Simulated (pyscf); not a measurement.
# Concerted two-bond exchange: `[BH2][CH2][CH3]` -> `[BH2][CH2][CH3]`

Gas phase, singlet surface, charge 0. Bonds broken: C1–H4, C2–B3. Bonds formed: C1–B3, C2–H4. PySCF, gas phase, ωB97X-D3(BJ)/def2-SVP geometries. MP2 and CC: frozen core, UHF for open shells. ΔMP2 is the change of the MP2 total energy from the triple- to the quadruple-zeta basis.

Transition state (Å):

```xyz
10

C      0.7862    -0.5700    -0.0040
C     -0.4584    -0.1244     1.0801
B      0.5322     0.9628     0.4227
H     -0.0925    -1.2594     0.6184
H      1.6400    -1.0973     0.4323
H      0.4661    -0.8934    -0.9992
H     -0.3069    -0.4008     2.1280
H     -1.4807    -0.1969     0.6966
H      1.3584     1.4277     1.1802
H      0.0322     1.6581    -0.4371
```

One imaginary mode, 676i cm⁻¹; descent along it reached the two sides named, in the forms told below.

| bond | change | reactant side (Å) | saddle | product side |
|---|---|---|---|---|
| C1–H4 | breaks | 1.101 | 1.279 | 2.197 |
| C2–B3 | breaks | 1.569 | 1.611 | 2.487 |
| C1–B3 | forms | 2.487 | 1.611 | 1.569 |
| C2–H4 | forms | 2.197 | 1.279 | 1.101 |

Electronic energies relative to the reactant's lowest minimum found (kcal/mol):

| level | barrier | reaction energy | reverse barrier |
|---|---|---|---|
| ωB97X-D3(BJ)/def2-TZVP | 41.6 | 0.0 | 41.6 |
| PBE/def2-TZVP | 34.9 | 0.0 | 34.9 |
| r²SCAN/def2-TZVP | 37.5 | 0.0 | 37.5 |
| B3LYP-D3(BJ)/def2-TZVP | 42.8 | 0.0 | 42.8 |
| PBE0-D3(BJ)/def2-TZVP | 37.5 | 0.0 | 37.5 |
| M06-2X/def2-TZVP | 39.5 | 0.0 | 39.5 |
| ωB97M-D3(BJ)/def2-TZVP | 40.4 | 0.0 | 40.4 |
| HF/def2-TZVP | 56.1 | 0.0 | 56.1 |
| MP2/def2-QZVPP | 39.4 | 0.0 | 39.4 |
| CCSD/def2-TZVPP | 44.0 | 0.0 | 44.0 |
| CCSD(T)/def2-TZVPP | 41.5 | 0.0 | 41.5 |
| CCSD(T)/def2-TZVPP + ΔMP2(QZVPP) | 41.4 | 0.0 | 41.4 |

With CCSD(T)/def2-TZVPP + ΔMP2(QZVPP) energies and thermal terms (ideal gas, 1 atm, RRHO with modes under 100 cm⁻¹ raised to 100, one conformer, R ln 2 for rigid chiral ones), in kcal/mol:

```json
[
 {"T (K)": "298", "ΔH‡": "39.9", "ΔG‡": "42.1", "ΔH": "0.0", "ΔG": "0.0"},
 {"T (K)": "600", "ΔH‡": "39.3", "ΔG‡": "44.6", "ΔH": "0.0", "ΔG": "0.0"},
 {"T (K)": "900", "ΔH‡": "38.8", "ΔG‡": "47.3", "ΔH": "0.0", "ΔG": "0.0"},
 {"T (K)": "1200", "ΔH‡": "38.4", "ΔG‡": "50.3", "ΔH": "0.0", "ΔG": "0.0"}
]
```

The descent keeps the saddle's mirror plane, so both ends have the BH₂ group turned from its place in the lowest minimum; they may be saddles for its rotation, as no frequencies were run there. On the reactant side the descent ends in such a form, 1.2 kcal/mol over the lowest minimum found and 40.4 kcal/mol under the saddle at ωB97X-D3(BJ). On the product side the descent ends in the same form, 1.2 kcal/mol over the lowest minimum found and 40.4 kcal/mol under the saddle at ωB97X-D3(BJ). H₂B–CH₂–CH₃ lies 15.0 kcal/mol over its isomer H₃C–BH–CH₃, and others may lie lower still (electronic energy, ωB97M-D3(BJ)). One saddle was located; it need not be the lowest between these sides. The CCSD(T) − MP2 part came from the unnamed code, without density fitting, on the same reference.
